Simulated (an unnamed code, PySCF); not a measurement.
C₂H₄F (SMILES C[CH]F), doublet, at a GFN2-xTB geometry, with bond 4-1 at 1.8 times its length. Base run: CASSCF(3,4)/STO-3G in PySCF.

The PySCF input:
```python
from pyscf import gto, scf, mcscf
import numpy

mol = gto.M(
    atom='''
C    -1.165534    0.180738   -0.273109
C     0.284646    0.399194   -0.166848
F     1.017702   -0.578399    0.405617
H    -1.937601    1.469607   -1.525924
H    -1.673184    0.300409    0.693922
H    -1.366957   -0.833314   -0.617759
H     0.760616    1.362122   -0.117862
''',
    basis='sto-3g',
    charge=0,
    spin=1,
    verbose=4,
)

mf = scf.ROHF(mol)
mf.kernel()
mc = mcscf.CASSCF(mf, 4, 3)
mc.fix_spin_(ss=0.75)
mc.kernel()
occ = numpy.linalg.eigvalsh(mc.fcisolver.make_rdm1(mc.ci, mc.ncas, mc.nelecas))[::-1]
ss = mc.fcisolver.spin_square(mc.ci, mc.ncas, mc.nelecas)[0]
print('natural occupations', occ.round(4), ' <S^2>', round(ss, 4))
```

Programs used: unnamed code, PySCF; a row that names a program was run with it.

The base run was repeated with changes; each row names its change, and settings that it needs were set with it.

```
change                                                ΔE vs base (kcal/mol)  natural occupations  <S^2> of the state        outcome
----------------------------------------------------  ---------------------  -------------------  ------------------  -------------
base                                                                  0.000  1.72 1.00 0.28 0.00                0.75      converged
orbitals = fixed (CASCI)                                               5.95  1.75 1.00 0.25 0.00                0.75      converged
active space = 5 electrons, 6 orbitals                                    ?                    ?                0.75      converged
code = unnamed; correction = SC-NEVPT2, all electrons                 -59.77                    -                   -      converged
active space = 5 electrons, 5 orbitals                                    ?                    ?                0.75      converged
active space = 7 electrons, 8 orbitals                                    -                    -                   -  not converged
code = unnamed                                                         0.004                    -                   -      converged
state_average = 2 states                                              0.239                    -                   -      converged
fix_spin_ = off                                                       0.000  1.72 1.00 0.28 0.00                0.75      converged
orbitals = fixed (CASCI); correction = SC-NEVPT2                     -59.44  1.75 1.00 0.25 0.00                0.75      converged
active space = 7 electrons, 7 orbitals                                    -                    -                   -  not converged
```

### Question
Fill in the missing entries.

### Answer

- active space = 5 electrons, 6 orbitals, ΔE vs base (kcal/mol): -11.70
- active space = 5 electrons, 6 orbitals, natural occupations: 1.98 1.73 1.00 0.27 0.02 0.00
- active space = 5 electrons, 5 orbitals, ΔE vs base (kcal/mol): -10.76
- active space = 5 electrons, 5 orbitals, natural occupations: 1.98 1.73 1.00 0.27 0.02

Active orbitals are taken around the Fermi level unless the row says otherwise; CASSCF can end in different local minima, and two programs can end on different orbitals. State-averaged rows give the lowest state.

Open shells are given as the SCF converged; they aren't shown to be the lowest states, and a large step between rows can be another state.
